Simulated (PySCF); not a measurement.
propyne (C$_{3}$H$_{4}$), singlet, geometry from GFN2-xTB.

Input for PySCF:
```python
from pyscf import gto, scf, dft

mol = gto.Mole()
mol.atom = '''
    C     0.002516   -0.004274    0.213843
    C    -0.010288   -0.013517    1.409876
    C     0.009017    0.011792   -1.231568
    H    -0.034810   -0.014362    2.458140
    H    -0.015690    1.040633   -1.590244
    H     0.908339   -0.473778   -1.609429
    H    -0.865304   -0.516494   -1.611373
'''
mol.basis = 'sto-3g'
mol.charge = 0
mol.spin = 0
mol.verbose = 4
mol.build()

mf = dft.RKS(mol)
mf.xc = 'b3lyp'
mf.kernel()
mf.analyze()
```

Task: What does this run give for the nuclear repulsion energy, dipole moment, HOMO-LUMO gap, HOMO energy, total energy, number of basis functions?

Result: 
The nuclear repulsion energy is 59.1922 Eh and the dipole moment is 0.59 D. The HOMO-LUMO gap is 10.74 eV, the HOMO energy is -5.70 eV and the total energy is -115.2140 Eh. The number of basis functions comes out as 19.
